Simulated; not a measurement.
Family: M@Si12 hexagonal prisms. Gas-phase values, no solvent. Each species was relaxed from one start; no search for lower structures was made at this level. Multiplicities of some members were assumed. In the def2 sets, heavy atoms carry core potentials.

All values below come from an electronic-structure code with PBE-D3(BJ)/def2-TZVP // r2SCAN-D4/def2-SVP.

| species | charge on the central atom (Mulliken) (e) | coordination number |
|---|---|---|
| M = W (W@Si12) | 0.88 | 12 |
| M = Ru | -0.17 | 12 |
| M = Os | 1.14 | 12 |
| M = V (V@Si12) | 0.42 | 12 |
| M = Nb | 0.05 | 12 |
| M = Ta (Ta@Si12) | 0.85 | 12 |
